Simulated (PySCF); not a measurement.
Al$_{2}$Cl$_{6}$, singlet, at a GFN2-xTB geometry (such geometries of metal compounds can be far from the true shape); PySCF with M06/STO-3G.

This input is right and runs as meant.

PySCF was given this input:
```python
from pyscf import gto, scf, dft

mol = gto.Mole()
mol.atom = '''
    Al    1.624328   -0.000840    0.002051
    Al   -1.624328    0.000840   -0.002051
    Cl    0.000802    1.553454    0.000693
    Cl    2.468503   -0.002098    1.844368
    Cl    2.473155   -0.000457   -1.838127
    Cl   -0.000802   -1.553454   -0.000693
    Cl   -2.473155    0.000457    1.838127
    Cl   -2.468503    0.002098   -1.844368
'''
mol.basis = 'sto-3g'
mol.charge = 0
mol.spin = 0
mol.verbose = 4
mol.build()

mf = dft.RKS(mol)
mf.xc = 'm06'
mf.kernel()
```

It converges to -3210.31965 Eh.

Edit:
```diff
 mf.xc = 'm06'
+mf.disp = 'd3-bj'
 mf.kernel()
```

Task: What happens when this is run?

Result: The dispersion key is misspelt. The program stops before any SCF cycle: `ValueError: Unknown dispersion version d3-bj.`.

Edit:
```diff
 mol.basis = 'sto-3g'
-mol.charge = 0
+mol.charge = 1
 mol.spin = 0
```

Task: Predict the outcome of the edited job.

Result: The charge was typed as 1. The program stops before any SCF cycle: `RuntimeError: Electron number 127 and spin 0 are not consistent`.

Edit:
```diff
 mol.spin = 0
+mol.max_memory = 4
 mol.build()
```

Task: What does the program do after this edit?

Result: max_memory was typed in GB, but PySCF reads MB. The program accepts it and gives the same energy as the correct input, -3210.31965 Eh, so here the slip does no harm.

Edit:
```diff
 mf.xc = 'm06'
+mf.grids.level = 0
 mf.kernel()
```

Task: What happens when this is run?

Result: grids.level = 0 is too coarse. The run ends without an error, but with the wrong result: -3211.54692 Eh against -3210.31965 Eh for the correct input (-770.1 kcal/mol). Signs: electrons on the grid 128.028 in place of 128.000.

Edit:
```diff
 mol.atom = '''
-    Al    1.624328   -0.000840    0.002051
-    Al   -1.624328    0.000840   -0.002051
-    Cl    0.000802    1.553454    0.000693
-    Cl    2.468503   -0.002098    1.844368
-    Cl    2.473155   -0.000457   -1.838127
-    Cl   -0.000802   -1.553454   -0.000693
-    Cl   -2.473155    0.000457    1.838127
-    Cl   -2.468503    0.002098   -1.844368
+Al    1.62432761   -0.00083972    0.00205142
+Al   -1.62432761    0.00083972   -0.00205142
+Cl    0.00080221    1.55345409    0.00069310
+Cl    2.46850323   -0.00209764    1.84436759
+Cl    2.47315482   -0.00045702   -1.83812661
+Cl   -0,00080221   -1.55345409   -0.00069310
+Cl   -2.47315482    0.00045702    1.83812661
+Cl   -2.46850323    0.00209764   -1.84436759
 '''
```

Task: What does the program do after this edit?

Result: A coordinate of atom 6 has a decimal comma. The run doesn't converge: `SCF not converged.`.
